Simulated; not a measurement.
Molecular dynamics of ClFGeH₂

Input file:

```yaml
crystal:
  periodic: [false, false, false]
  atoms:
    - { symbol: Ge, position_ang: [-0.263242, 0.043251, 0.343344] }
    - { symbol: H, position_ang: [0.974258, -0.067833, 1.413192] }
    - { symbol: F, position_ang: [1.769746, -0.006018, 0.361076] }
    - { symbol: H, position_ang: [-0.57554, 1.213648, -0.654993] }
    - { symbol: Cl, position_ang: [-0.904822, -1.72975, -0.754618] }
basis:
  gaussian: { orbitals: def2-SVP }
hamiltonian:
  xc: pbe
md:
  timestep: 0.5
  n_steps: 200
  ensemble: nve
  temperature: 300.0
  initial_velocities: maxwell_boltzmann
  seed: 11923
```

Command:

```bash
$ dft run input.yaml --threads 1 --pin off --max-ram 2048MiB --backend cpu --events-out ev --progress --plain --runs-dir out
```

It starts at the highest image of a converged band, a first-order saddle point between two minima.

Output, in part (one step line in 3, the closing report, with atoms numbered from 0):

```
md step     0: t =     0.00 fs  T =   300.0 K  F+E_penalty+E_count = -71760.41486345 eV  E_kin = 0.116334 eV  conserved = -71760.29852945 eV  (25 SCF iters)
md step     3: t =     1.50 fs  T =   295.2 K  F+E_penalty+E_count = -71760.41298651 eV  E_kin = 0.114474 eV  conserved = -71760.29851221 eV  (28 SCF iters)
md step     6: t =     3.00 fs  T =   285.6 K  F+E_penalty+E_count = -71760.40922319 eV  E_kin = 0.110752 eV  conserved = -71760.29847126 eV  (29 SCF iters)
md step     9: t =     4.50 fs  T =   285.8 K  F+E_penalty+E_count = -71760.40925484 eV  E_kin = 0.110828 eV  conserved = -71760.29842664 eV  (27 SCF iters)
md step    12: t =     6.00 fs  T =   312.2 K  F+E_penalty+E_count = -71760.41944775 eV  E_kin = 0.121061 eV  conserved = -71760.29838685 eV  (28 SCF iters)
md step    15: t =     7.50 fs  T =   380.2 K  F+E_penalty+E_count = -71760.44577506 eV  E_kin = 0.147435 eV  conserved = -71760.29834031 eV  (28 SCF iters)
md step    18: t =     9.00 fs  T =   509.0 K  F+E_penalty+E_count = -71760.49565326 eV  E_kin = 0.197395 eV  conserved = -71760.29825783 eV  (28 SCF iters)
md step    21: t =    10.50 fs  T =   731.4 K  F+E_penalty+E_count = -71760.58175717 eV  E_kin = 0.283632 eV  conserved = -71760.29812561 eV  (27 SCF iters)
md step    24: t =    12.00 fs  T =  1099.1 K  F+E_penalty+E_count = -71760.72417626 eV  E_kin = 0.426197 eV  conserved = -71760.29797882 eV  (27 SCF iters)
md step    27: t =    13.50 fs  T =  1668.6 K  F+E_penalty+E_count = -71760.94501692 eV  E_kin = 0.647050 eV  conserved = -71760.29796688 eV  (24 SCF iters)
md step    30: t =    15.00 fs  T =  2452.8 K  F+E_penalty+E_count = -71761.24948771 eV  E_kin = 0.951152 eV  conserved = -71760.29833586 eV  (23 SCF iters)
md step    33: t =    16.50 fs  T =  3351.5 K  F+E_penalty+E_count = -71761.59878193 eV  E_kin = 1.299649 eV  conserved = -71760.29913312 eV  (24 SCF iters)
md step    36: t =    18.00 fs  T =  4150.9 K  F+E_penalty+E_count = -71761.90950270 eV  E_kin = 1.609628 eV  conserved = -71760.29987477 eV  (24 SCF iters)
md step    39: t =    19.50 fs  T =  4658.9 K  F+E_penalty+E_count = -71762.10675770 eV  E_kin = 1.806647 eV  conserved = -71760.30011036 eV  (24 SCF iters)
md step    42: t =    21.00 fs  T =  4828.3 K  F+E_penalty+E_count = -71762.17226785 eV  E_kin = 1.872328 eV  conserved = -71760.29994032 eV  (24 SCF iters)
md step    45: t =    22.50 fs  T =  4729.6 K  F+E_penalty+E_count = -71762.13371586 eV  E_kin = 1.834035 eV  conserved = -71760.29968063 eV  (24 SCF iters)
md step    48: t =    24.00 fs  T =  4457.0 K  F+E_penalty+E_count = -71762.02784156 eV  E_kin = 1.728331 eV  conserved = -71760.29951054 eV  (24 SCF iters)
md step    51: t =    25.50 fs  T =  4072.0 K  F+E_penalty+E_count = -71761.87848271 eV  E_kin = 1.579041 eV  conserved = -71760.29944212 eV  (24 SCF iters)
md step    54: t =    27.00 fs  T =  3600.3 K  F+E_penalty+E_count = -71761.69552411 eV  E_kin = 1.396121 eV  conserved = -71760.29940278 eV  (25 SCF iters)
md step    57: t =    28.50 fs  T =  3056.7 K  F+E_penalty+E_count = -71761.48462491 eV  E_kin = 1.185310 eV  conserved = -71760.29931443 eV  (25 SCF iters)
md step    60: t =    30.00 fs  T =  2471.6 K  F+E_penalty+E_count = -71761.25759881 eV  E_kin = 0.958444 eV  conserved = -71760.29915486 eV  (25 SCF iters)
md step    63: t =    31.50 fs  T =  1900.2 K  F+E_penalty+E_count = -71761.03580484 eV  E_kin = 0.736843 eV  conserved = -71760.29896136 eV  (25 SCF iters)
md step    66: t =    33.00 fs  T =  1416.7 K  F+E_penalty+E_count = -71760.84806257 eV  E_kin = 0.549383 eV  conserved = -71760.29867996 eV  (24 SCF iters)
md step    69: t =    34.50 fs  T =  1140.5 K  F+E_penalty+E_count = -71760.74045040 eV  E_kin = 0.442266 eV  conserved = -71760.29818476 eV  (24 SCF iters)
md step    72: t =    36.00 fs  T =  1245.5 K  F+E_penalty+E_count = -71760.78108717 eV  E_kin = 0.482993 eV  conserved = -71760.29809419 eV  (24 SCF iters)
md step    75: t =    37.50 fs  T =  1745.4 K  F+E_penalty+E_count = -71760.97583364 eV  E_kin = 0.676816 eV  conserved = -71760.29901774 eV  (24 SCF iters)
md step    78: t =    39.00 fs  T =  2340.2 K  F+E_penalty+E_count = -71761.20726098 eV  E_kin = 0.907464 eV  conserved = -71760.29979672 eV  (24 SCF iters)
md step    81: t =    40.50 fs  T =  2754.3 K  F+E_penalty+E_count = -71761.36780422 eV  E_kin = 1.068062 eV  conserved = -71760.29974267 eV  (24 SCF iters)
md step    84: t =    42.00 fs  T =  2974.1 K  F+E_penalty+E_count = -71761.45265590 eV  E_kin = 1.153280 eV  conserved = -71760.29937597 eV  (25 SCF iters)
md step    87: t =    43.50 fs  T =  3111.7 K  F+E_penalty+E_count = -71761.50577345 eV  E_kin = 1.206649 eV  conserved = -71760.29912421 eV  (24 SCF iters)
md step    90: t =    45.00 fs  T =  3252.9 K  F+E_penalty+E_count = -71761.56046191 eV  E_kin = 1.261396 eV  conserved = -71760.29906550 eV  (24 SCF iters)
md step    93: t =    46.50 fs  T =  3420.2 K  F+E_penalty+E_count = -71761.62539298 eV  E_kin = 1.326292 eV  conserved = -71760.29910116 eV  (24 SCF iters)
md step    96: t =    48.00 fs  T =  3605.2 K  F+E_penalty+E_count = -71761.69714860 eV  E_kin = 1.398042 eV  conserved = -71760.29910632 eV  (24 SCF iters)
md step    99: t =    49.50 fs  T =  3800.0 K  F+E_penalty+E_count = -71761.77276183 eV  E_kin = 1.473549 eV  conserved = -71760.29921248 eV  (24 SCF iters)
md step   102: t =    51.00 fs  T =  3948.9 K  F+E_penalty+E_count = -71761.83087915 eV  E_kin = 1.531319 eV  conserved = -71760.29956041 eV  (24 SCF iters)
md step   105: t =    52.50 fs  T =  3919.7 K  F+E_penalty+E_count = -71761.81961617 eV  E_kin = 1.519982 eV  conserved = -71760.29963444 eV  (26 SCF iters)
md step   108: t =    54.00 fs  T =  3658.6 K  F+E_penalty+E_count = -71761.71796266 eV  E_kin = 1.418725 eV  conserved = -71760.29923790 eV  (24 SCF iters)
md step   111: t =    55.50 fs  T =  3261.8 K  F+E_penalty+E_count = -71761.56381864 eV  E_kin = 1.264857 eV  conserved = -71760.29896133 eV  (24 SCF iters)
md step   114: t =    57.00 fs  T =  2828.6 K  F+E_penalty+E_count = -71761.39570685 eV  E_kin = 1.096871 eV  conserved = -71760.29883595 eV  (24 SCF iters)
md step   117: t =    58.50 fs  T =  2423.6 K  F+E_penalty+E_count = -71761.23847195 eV  E_kin = 0.939826 eV  conserved = -71760.29864558 eV  (24 SCF iters)
md step   120: t =    60.00 fs  T =  2119.5 K  F+E_penalty+E_count = -71761.12038681 eV  E_kin = 0.821887 eV  conserved = -71760.29850022 eV  (24 SCF iters)
md step   123: t =    61.50 fs  T =  1966.1 K  F+E_penalty+E_count = -71761.06093172 eV  E_kin = 0.762412 eV  conserved = -71760.29851926 eV  (24 SCF iters)
md step   126: t =    63.00 fs  T =  1950.8 K  F+E_penalty+E_count = -71761.05516512 eV  E_kin = 0.756469 eV  conserved = -71760.29869625 eV  (25 SCF iters)
md step   129: t =    64.50 fs  T =  2000.4 K  F+E_penalty+E_count = -71761.07464957 eV  E_kin = 0.775716 eV  conserved = -71760.29893389 eV  (25 SCF iters)
md step   132: t =    66.00 fs  T =  2022.2 K  F+E_penalty+E_count = -71761.08319896 eV  E_kin = 0.784166 eV  conserved = -71760.29903294 eV  (26 SCF iters)
md step   135: t =    67.50 fs  T =  1983.2 K  F+E_penalty+E_count = -71761.06780199 eV  E_kin = 0.769052 eV  conserved = -71760.29875026 eV  (24 SCF iters)
md step   138: t =    69.00 fs  T =  1977.6 K  F+E_penalty+E_count = -71761.06528670 eV  E_kin = 0.766863 eV  conserved = -71760.29842344 eV  (24 SCF iters)
md step   141: t =    70.50 fs  T =  2100.5 K  F+E_penalty+E_count = -71761.11336311 eV  E_kin = 0.814543 eV  conserved = -71760.29881985 eV  (24 SCF iters)
md step   144: t =    72.00 fs  T =  2239.9 K  F+E_penalty+E_count = -71761.16794682 eV  E_kin = 0.868575 eV  conserved = -71760.29937227 eV  (25 SCF iters)
md step   147: t =    73.50 fs  T =  2236.1 K  F+E_penalty+E_count = -71761.16636883 eV  E_kin = 0.867113 eV  conserved = -71760.29925546 eV  (25 SCF iters)
md step   150: t =    75.00 fs  T =  2127.3 K  F+E_penalty+E_count = -71761.12371229 eV  E_kin = 0.824943 eV  conserved = -71760.29876909 eV  (26 SCF iters)
md step   153: t =    76.50 fs  T =  2079.3 K  F+E_penalty+E_count = -71761.10471272 eV  E_kin = 0.806313 eV  conserved = -71760.29839942 eV  (26 SCF iters)
md step   156: t =    78.00 fs  T =  2227.5 K  F+E_penalty+E_count = -71761.16207081 eV  E_kin = 0.863771 eV  conserved = -71760.29830007 eV  (25 SCF iters)
md step   159: t =    79.50 fs  T =  2614.2 K  F+E_penalty+E_count = -71761.31218934 eV  E_kin = 1.013740 eV  conserved = -71760.29844907 eV  (25 SCF iters)
md step   162: t =    81.00 fs  T =  3190.6 K  F+E_penalty+E_count = -71761.53607094 eV  E_kin = 1.237256 eV  conserved = -71760.29881517 eV  (24 SCF iters)
md step   165: t =    82.50 fs  T =  3824.4 K  F+E_penalty+E_count = -71761.78246646 eV  E_kin = 1.483009 eV  conserved = -71760.29945773 eV  (24 SCF iters)
md step   168: t =    84.00 fs  T =  4292.8 K  F+E_penalty+E_count = -71761.96490928 eV  E_kin = 1.664675 eV  conserved = -71760.30023393 eV  (24 SCF iters)
md step   171: t =    85.50 fs  T =  4363.8 K  F+E_penalty+E_count = -71761.99252152 eV  E_kin = 1.692211 eV  conserved = -71760.30031016 eV  (24 SCF iters)
md step   174: t =    87.00 fs  T =  4050.6 K  F+E_penalty+E_count = -71761.87022643 eV  E_kin = 1.570742 eV  conserved = -71760.29948429 eV  (24 SCF iters)
md step   177: t =    88.50 fs  T =  3626.6 K  F+E_penalty+E_count = -71761.70551487 eV  E_kin = 1.406327 eV  conserved = -71760.29918750 eV  (24 SCF iters)
md step   180: t =    90.00 fs  T =  3225.2 K  F+E_penalty+E_count = -71761.54999742 eV  E_kin = 1.250649 eV  conserved = -71760.29934833 eV  (24 SCF iters)
md step   183: t =    91.50 fs  T =  2823.8 K  F+E_penalty+E_count = -71761.39415603 eV  E_kin = 1.095025 eV  conserved = -71760.29913112 eV  (24 SCF iters)
md step   186: t =    93.00 fs  T =  2480.6 K  F+E_penalty+E_count = -71761.26076790 eV  E_kin = 0.961937 eV  conserved = -71760.29883138 eV  (24 SCF iters)
md step   189: t =    94.50 fs  T =  2284.0 K  F+E_penalty+E_count = -71761.18443580 eV  E_kin = 0.885679 eV  conserved = -71760.29875689 eV  (26 SCF iters)
md step   192: t =    96.00 fs  T =  2251.4 K  F+E_penalty+E_count = -71761.17193775 eV  E_kin = 0.873060 eV  conserved = -71760.29887788 eV  (26 SCF iters)
md step   195: t =    97.50 fs  T =  2326.3 K  F+E_penalty+E_count = -71761.20121742 eV  E_kin = 0.902104 eV  conserved = -71760.29911366 eV  (26 SCF iters)
md step   198: t =    99.00 fs  T =  2409.9 K  F+E_penalty+E_count = -71761.23383187 eV  E_kin = 0.934515 eV  conserved = -71760.29931661 eV  (26 SCF iters)
md step   200: t =   100.00 fs  T =  2430.4 K  F+E_penalty+E_count = -71761.24168821 eV  E_kin = 0.942463 eV  conserved = -71760.29922525 eV  (26 SCF iters)
Total energy: -71761.24171577 eV, -2637.1769915377 hartree
Atom 0 at    -0.216801     0.076014     0.394222 Å, force     0.207812    -2.122051    -1.249009 eV/Å
Atom 1 at    -0.752601    -0.520299     1.707471 Å, force     0.004890     0.779808     0.388448 eV/Å
Atom 2 at     1.517473    -0.044277     0.162307 Å, force     1.511954    -0.946064     0.927072 eV/Å
Atom 3 at     0.257024     1.225571    -0.464625 Å, force    -1.659231     1.378487    -0.259360 eV/Å
Atom 4 at    -0.839344    -1.763846    -0.766114 Å, force    -0.065426     0.909820     0.192849 eV/Å
Dipole moment:    -0.325190     0.477760     0.365076 e Å
```

The run went to its last step. The conserved energy stayed within 0.38 meV per atom of its start (net change -0.14 meV per atom), so the integration is sound. The kinetic energy rose, since the run started high on the potential surface and went downhill. A run of 0.1 ps of so small a system gives no equilibrium averages. The orbitals stay closed-shell, which can raise the energy where a bond breaks towards radicals; this wasn't checked here.

Between its relaxed ends the band would form H2–F3 and break Ge1–H2, Ge1–F3. These pairs go: H2–F3 1.32 → 2.79 Å, Ge1–H2 1.64 → 1.54 Å, Ge1–F3 2.03 → 1.75 Å. In the last frame they stand as before the step (other bonds may differ from the relaxed reactants and products). It ends as one piece, ClFGeH2. Pairs count as bonded within 1.25 times the sum of covalent radii (0.12 Å more for H–H).

Last frame:

```xyz
5
Properties=species:S:1:pos:R:3
Ge -0.217 0.076 0.394
H -0.753 -0.520 1.708
F 1.518 -0.044 0.162
H 0.257 1.226 -0.465
Cl -0.839 -1.764 -0.766
```

The run took 5.2 min on 1 thread of Arm Neoverse V1 (shared host), peak memory 0.12 GiB.
